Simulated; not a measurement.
Program: an electronic-structure code.

Input file:

```yaml
crystal:
  periodic: [false, false, false]
  atoms:
    - { symbol: C, position_ang: [-0.8737, -0.874055, -1.446387] }
    - { symbol: Si, position_ang: [0.44465, -0.625517, -0.132376] }
    - { symbol: C, position_ang: [0.105313, 0.878719, 0.940764] }
    - { symbol: Si, position_ang: [-1.539832, 0.845809, 1.855193] }
    - { symbol: C, position_ang: [2.127767, -0.419284, -0.988027] }
    - { symbol: Cl, position_ang: [2.148928, 1.092911, -2.069523] }
    - { symbol: H, position_ang: [-1.8729, -0.993005, -0.995245] }
    - { symbol: H, position_ang: [-0.667421, -1.772948, -2.050804] }
    - { symbol: H, position_ang: [-0.91154, -0.009534, -2.129963] }
    - { symbol: H, position_ang: [0.556447, -1.822189, 0.695694] }
    - { symbol: H, position_ang: [0.921979, 0.980244, 1.676357] }
    - { symbol: H, position_ang: [0.148833, 1.779076, 0.303841] }
    - { symbol: H, position_ang: [-1.687974, 2.032967, 2.683862] }
    - { symbol: H, position_ang: [-1.614006, -0.33035, 2.709083] }
    - { symbol: H, position_ang: [-2.6452, 0.796213, 0.9104] }
    - { symbol: H, position_ang: [2.962113, -0.288357, -0.269215] }
    - { symbol: H, position_ang: [2.377441, -1.271104, -1.653255] }
magnetization:
  spin_polarized: true
  initial_magnetization: 1
basis:
  gaussian: { orbitals: STO-3G }
hamiltonian:
  xc: pbe
  dispersion: d4
neb:
  order_check: false
  images: 7
  f_tol: 0.03
  max_iterations: 8
  final_atoms:
    - { symbol: C, position_ang: [-0.89003979, -1.00902587, -1.44681294] }
    - { symbol: Si, position_ang: [0.4225456, -0.56645817, -0.17338577] }
    - { symbol: C, position_ang: [-0.00894569, 1.01114053, 0.7506335] }
    - { symbol: Si, position_ang: [-1.50493467, 0.87131983, 1.88395533] }
    - { symbol: C, position_ang: [2.06250333, -0.32956018, -1.10232727] }
    - { symbol: Cl, position_ang: [3.42655834, 0.17639176, 0.05400551] }
    - { symbol: H, position_ang: [-1.86859221, -1.16682465, -0.96329848] }
    - { symbol: H, position_ang: [-0.62899227, -1.93524489, -1.98511945] }
    - { symbol: H, position_ang: [-1.01177979, -0.20717064, -2.19377322] }
    - { symbol: H, position_ang: [0.5985243, -1.67388859, 0.75710828] }
    - { symbol: H, position_ang: [0.87057217, 1.31109753, 1.34691451] }
    - { symbol: H, position_ang: [-0.18023684, 1.82113678, 0.02082991] }
    - { symbol: H, position_ang: [-1.76617742, 2.13930585, 2.54889331] }
    - { symbol: H, position_ang: [-1.27471292, -0.14981167, 2.89479701] }
    - { symbol: H, position_ang: [-2.68447039, 0.49841417, 1.11653008] }
    - { symbol: H, position_ang: [2.41191594, -1.25882552, -1.59695421] }
    - { symbol: H, position_ang: [2.0071603, 0.46759972, -1.8715971] }
  initial_path:
    images:
      - { positions_ang: [[-0.8737, -0.874055, -1.446387], [0.44465, -0.625517, -0.132376], [0.105313, 0.878719, 0.940764], [-1.539832, 0.845809, 1.855193], [2.127767, -0.419284, -0.988027], [2.148928, 1.092911, -2.069523], [-1.8729, -0.993005, -0.995245], [-0.667421, -1.772948, -2.050804], [-0.91154, -0.009534, -2.129963], [0.556447, -1.822189, 0.695694], [0.921979, 0.980244, 1.676357], [0.148833, 1.779076, 0.303841], [-1.687974, 2.032967, 2.683862], [-1.614006, -0.33035, 2.709083], [-2.6452, 0.796213, 0.9104], [2.962113, -0.288357, -0.269215], [2.377441, -1.271104, -1.653255]] }
      - { positions_ang: [[-0.87130923, -0.89867479, -1.44773315], [0.42884744, -0.60106614, -0.14750958], [0.07751398, 0.92598503, 0.87945458], [-1.48937699, 0.83644687, 1.84661784], [2.11340186, -0.43159362, -0.99151995], [2.31972785, 1.09734009, -1.71821226], [-1.86925638, -1.02490876, -0.99502565], [-0.65003698, -1.78141131, -2.04801832], [-0.94290727, -0.02928714, -2.13121525], [0.52506106, -1.77622052, 0.72469264], [0.91538253, 1.07883476, 1.58457992], [0.0710115, 1.80454676, 0.22991812], [-1.70959386, 2.04343286, 2.64661742], [-1.49528965, -0.30635957, 2.74748296], [-2.63941358, 0.69321559, 0.95007518], [2.90738395, -0.52774013, -0.33735943], [2.28975176, -1.10294399, -1.75244606]] }
      - { positions_ang: [[-0.86891846, -0.92329458, -1.4490793], [0.41304488, -0.57661527, -0.16264315], [0.04971495, 0.97325106, 0.81814515], [-1.43892197, 0.82708473, 1.83804267], [2.09903672, -0.44390325, -0.99501291], [2.4905277, 1.10176918, -1.36690152], [-1.86561275, -1.05681251, -0.99480629], [-0.63265297, -1.78987462, -2.04523264], [-0.97427455, -0.04904028, -2.13246751], [0.49367512, -1.73025204, 0.75369128], [0.90878607, 1.17742553, 1.49280285], [-0.00680999, 1.83001752, 0.15599524], [-1.73121372, 2.05389873, 2.60937284], [-1.37657329, -0.28236913, 2.78588292], [-2.63362716, 0.59021817, 0.98975037], [2.85265491, -0.76712327, -0.40550387], [2.20206251, -0.93478397, -1.85163712]] }
      - { positions_ang: [[-0.8665277, -0.94791437, -1.45042545], [0.39724233, -0.55216441, -0.17777673], [0.02191593, 1.0205171, 0.75683573], [-1.38846696, 0.8177226, 1.82946751], [2.08467159, -0.45621287, -0.99850586], [2.66132755, 1.10619828, -1.01559078], [-1.86196913, -1.08871627, -0.99458694], [-0.61526895, -1.79833794, -2.04244696], [-1.00564182, -0.06879342, -2.13371976], [0.46228918, -1.68428356, 0.78268991], [0.9021896, 1.27601629, 1.40102577], [-0.08463149, 1.85548829, 0.08207237], [-1.75283359, 2.06436459, 2.57212826], [-1.25785694, -0.2583787, 2.82428287], [-2.62784073, 0.48722076, 1.02942555], [2.79792586, -1.0065064, -0.4736483], [2.11437327, -0.76662396, -1.95082818]] }
      - { positions_ang: [[-0.86413693, -0.97253416, -1.4517716], [0.38143977, -0.52771355, -0.1929103], [-0.00588309, 1.06778313, 0.69552631], [-1.33801195, 0.80836046, 1.82089234], [2.07030645, -0.4685225, -1.00199881], [2.8321274, 1.11062737, -0.66428005], [-1.8583255, -1.12062002, -0.99436759], [-0.59788494, -1.80680125, -2.03966129], [-1.03700909, -0.08854657, -2.13497202], [0.43090324, -1.63831508, 0.81168855], [0.89559314, 1.37460705, 1.3092487], [-0.16245298, 1.88095905, 0.00814949], [-1.77445345, 2.07483046, 2.53488368], [-1.13914058, -0.23438826, 2.86268283], [-2.62205431, 0.38422334, 1.06910074], [2.74319681, -1.24588953, -0.54179273], [2.02668402, -0.59846395, -2.05001925]] }
      - { positions_ang: [[-0.87061264, -0.98165709, -1.45053194], [0.39171623, -0.5373997, -0.18802917], [-0.00664874, 1.05362248, 0.70930311], [-1.37974263, 0.82410031, 1.83665809], [2.06835567, -0.43378192, -1.02708093], [2.98073513, 0.87706847, -0.48470866], [-1.86089218, -1.13217118, -0.98660031], [-0.60566177, -1.83891216, -2.02602583], [-1.03070177, -0.11820258, -2.14967232], [0.4728085, -1.64720846, 0.79804348], [0.8893379, 1.35872967, 1.31866515], [-0.16689895, 1.86600348, 0.01131959], [-1.77238444, 2.09094931, 2.53838609], [-1.17303367, -0.21324412, 2.87071138], [-2.63765833, 0.41277105, 1.08095807], [2.66037659, -1.24912353, -0.8055831], [2.02180309, -0.33194803, -2.00541371]] }
      - { positions_ang: [[-0.87708836, -0.99078001, -1.44929227], [0.40199269, -0.54708586, -0.18314804], [-0.00741439, 1.03946183, 0.72307991], [-1.42147331, 0.83984015, 1.85242383], [2.06640489, -0.39904134, -1.05216304], [3.12934287, 0.64350956, -0.30513727], [-1.86345886, -1.14372234, -0.97883304], [-0.6134386, -1.87102307, -2.01239037], [-1.02439444, -0.1478586, -2.16437262], [0.51471377, -1.65610184, 0.78439842], [0.88308266, 1.34285229, 1.3280816], [-0.17134491, 1.85104792, 0.0144897], [-1.77031543, 2.10706815, 2.5418885], [-1.20692675, -0.19209997, 2.87873992], [-2.65326235, 0.44131876, 1.09281541], [2.57755638, -1.25235753, -1.06937347], [2.01692216, -0.06543211, -1.96080817]] }
      - { positions_ang: [[-0.88356408, -0.99990294, -1.4480526], [0.41226914, -0.55677201, -0.1782669], [-0.00818004, 1.02530118, 0.7368567], [-1.46320399, 0.85557999, 1.86818958], [2.06445411, -0.36430076, -1.07724515], [3.27795061, 0.40995066, -0.12556588], [-1.86602554, -1.15527349, -0.97106576], [-0.62121543, -1.90313398, -1.99875491], [-1.01808712, -0.17751462, -2.17907292], [0.55661903, -1.66499522, 0.77075335], [0.87682741, 1.32697491, 1.33749806], [-0.17579088, 1.83609235, 0.0176598], [-1.76824643, 2.123187, 2.54539091], [-1.24081983, -0.17095582, 2.88676847], [-2.66886637, 0.46986646, 1.10467274], [2.49473616, -1.25559152, -1.33316384], [2.01204123, 0.2010838, -1.91620264]] }
      - { positions_ang: [[-0.89003979, -1.00902587, -1.44681294], [0.4225456, -0.56645817, -0.17338577], [-0.00894569, 1.01114053, 0.7506335], [-1.50493467, 0.87131983, 1.88395533], [2.06250333, -0.32956018, -1.10232727], [3.42655834, 0.17639176, 0.05400551], [-1.86859221, -1.16682465, -0.96329848], [-0.62899227, -1.93524489, -1.98511945], [-1.01177979, -0.20717064, -2.19377322], [0.5985243, -1.67388859, 0.75710828], [0.87057217, 1.31109753, 1.34691451], [-0.18023684, 1.82113678, 0.02082991], [-1.76617742, 2.13930585, 2.54889331], [-1.27471292, -0.14981167, 2.89479701], [-2.68447039, 0.49841417, 1.11653008], [2.41191594, -1.25882552, -1.59695421], [2.0071603, 0.46759972, -1.8715971]] }
```

Launched with:

```bash
$ dft run input.yaml --threads 1 --pin off --max-ram 2048MiB --backend cpu --events-out ev --progress --plain --runs-dir out
```

Question: Does this input run?

Answer: The program refused the input.

```
Error: a molecule whose nuclei and cores have a total charge of 74 cannot have a net charge of 0 together with 1 unpaired electrons
```

Timing: the PBE-D4/STO-3G path search behind this (17 atoms in its input) lasted 0.02 s of wall time on one thread of AMD EPYC 9R45 (Zen 5), with a peak memory of 0.057 GiB. The host was shared with other jobs. The program was a development build.
